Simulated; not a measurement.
`[NH2][GeH2][CH2]Cl` → `CCl` + `[NH2][GeH]`  (germylene formation by 1,1-elimination)

Calculated with an electronic-structure code (gas phase, PBE0-D4/def2-TZVP geometries, no zero-point term in ΔE). CCSD(T)/CBS is the MP2 limit (def2-TZVPP, def2-QZVPP) plus CCSD(T) − MP2 in def2-TZVPP, frozen cores. This one scheme is used for every species. For Ge outer-core shells are correlated without core-valence functions, which leaves a few kJ/mol of doubt a bond. Scalar relativity is left out up to krypton. Each species was taken in one conformer, which may not be the lowest.

```
             level  ΔE (kJ/mol)
SCS-MP2/def2-QZVPP         70.8
      HF/CBS(def2)         45.8
```

Question: What does CCSD(T)/CBS give? (Best estimate.)

Answer: the program gave: +67.3 kJ/mol. The listed levels differ from it by 3.5, -21.5 kJ/mol.

Largest T1 diagnostic among the species: 0.015.

From PBE to PBE0 (25 % exact exchange), in def2-TZVPP and without D4, ΔE moves by +15.7 kJ/mol. The D4 term adds +15.0 kJ/mol with B3LYP and +8.3 kJ/mol with PBE0; it sums over pairs of atoms, weighted by their polarisabilities, and B3LYP, whose exchange is more repulsive, gets the larger term. In def2-TZVPP, CCSD(T) changes the Hartree–Fock value by +27.3 kJ/mol (the triples alone add +2.8 kJ/mol) and MP2 changes it by +39.7 kJ/mol.

B3LYP here is the variant with VWN-RPA as its local correlation; programs differ in this.

CCSD(T)/CBS has its own doubt, a few kJ/mol and more with outer-core shells, so smaller differences from it don't rank the levels.

Wall times of runs on species here (5 to 10 atoms): PBE0-D4/def2-TZVPP single point (3 runs), 1.1 to 3.2 s each on 2 to 4 threads; CCSD(T)/def2-TZVPP single point (3 runs), 3 s to 2.6 min each on 2 to 4 threads; PBE0-D4/def2-TZVP vibrational analysis (2 runs), 16 to 20 s each on 2 threads; CCSD(T)/def2-QZVPP single point (2 runs), 28 to 65 s each on 2 threads. The processor was Arm Neoverse V1 (where recorded). Some hosts were shared with other jobs. The program was a development build.
